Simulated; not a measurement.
Reactions of C3H10OSi, SMILES `CC(C)(O)[SiH3]`.

Gas-phase electronic energies from the program, PBE0-D4/def2-TZVP geometries. CBS: MP2 limit from def2 TZ/QZ plus the TZ coupled-cluster correction, frozen cores. This one scheme is used for every species, atoms too. For atomizations the MP2-based limit and the directly extrapolated one differ by several kJ/mol either way, and by 10 to 25 for some Ge, Se and Sn compounds, so smaller differences from it don't rank the levels. DFT in def2-TZVPP. Open shells (•) are unrestricted, without spin–orbit coupling. Spin–orbit coupling would lower the free atoms: a little for C, O, Si. Elements past krypton have def2 core potentials. For Mo outer-core shells are correlated without core-valence functions, so the limit isn't a true one: a few kJ/mol of doubt a bond, and 10 to 20 or more in all where bonds break to atoms. One conformer a species, not always the lowest.

```json
{"reaction": "`CC(C)(O)[SiH3]` + `[OH][Mo]([OH])([F])([F])([F])[Cl]` → `C[O][Mo]([OH])([F])([F])([F])[Cl]` + `CC(O)[SiH3]`", "CCSD(T)/CBS(def2) (kJ/mol)": "17"}
{"reaction": "`CC(C)(O)[SiH3]` + H₂S → `CC(C)([SiH3])S` + H₂O", "CCSD(T)/CBS(def2) (kJ/mol)": "?"}
{"reaction": "`CC(C)(O)[SiH3]` → `C[SiH](C)CO`", "CCSD(T)/CBS(def2) (kJ/mol)": "?"}
{"reaction": "`CC(C)(O)[SiH3]` + `CC(N)=O` → `CNC(C)=O` + `CC(O)[SiH3]`", "CCSD(T)/CBS(def2) (kJ/mol)": "35"}
{"reaction": "`CC(C)(O)[SiH3]` + H–F → `CC(C)(O)F` + SiH₄", "CCSD(T)/CBS(def2) (kJ/mol)": "1"}
{"reaction": "`CC(C)(O)[SiH3]` → `CO[SiH](C)C`", "CCSD(T)/CBS(def2) (kJ/mol)": "-179"}
{"reaction": "`CC(C)(O)[SiH3]` + H₂ → `CC(O)[SiH3]` + CH₄", "CCSD(T)/CBS(def2) (kJ/mol)": "-54"}
{"reaction": "`CC(C)(O)[SiH3]` → 3 C• + 10 H• + O• + Si•", "CCSD(T)/CBS(def2) (kJ/mol)": "5499"}
{"reaction": "`CC(C)(O)[SiH3]` → `COCC[SiH3]`", "CCSD(T)/CBS(def2) (kJ/mol)": "40"}
{"reaction": "`CC(C)(O)[SiH3]` + H₂ → `CC(C)[SiH3]` + H₂O", "CCSD(T)/CBS(def2) (kJ/mol)": "?"}
```

Task: Fill in the missing values. (An estimate is asked.)

Result: Computed: `CC(C)(O)[SiH3]` + H₂S → `CC(C)([SiH3])S` + H₂O: -41.5 kJ/mol; `CC(C)(O)[SiH3]` → `C[SiH](C)CO`: -60.4 kJ/mol; `CC(C)(O)[SiH3]` + H₂ → `CC(C)[SiH3]` + H₂O: -102.6 kJ/mol.

Largest T1 diagnostic: 0.025, for `[OH][Mo]([OH])([F])([F])([F])[Cl]`, so its coupled-cluster energy is less sure.

Wall-clock times of runs on species here (2 to 15 atoms): PBE0-D4/def2-TZVPP single point (18 runs), 0.05 to 11 s each on 2 to 4 threads, plus one NVIDIA H100 GPU for 3 of the runs; PBE0-D4/def2-TZVP relaxation (18 runs), 0.15 s to 4.3 min each on 2 to 4 threads, plus one NVIDIA H100 GPU for 3 of the runs; CCSD(T)/def2-TZVPP single point (18 runs), 0.1 s to 18 min each on 2 to 4 threads, plus one NVIDIA H100 GPU for 3 of the runs; PBE0-D4/def2-TZVP vibrational analysis (14 runs), 0.15 s to 3.8 min each on 2 to 4 threads, plus one NVIDIA H100 GPU for one of the runs. They ran on various AMD EPYC, Arm Neoverse and Intel Xeon processors (where recorded). Some hosts and some GPUs were shared, so the times are rough. The program was a development build.
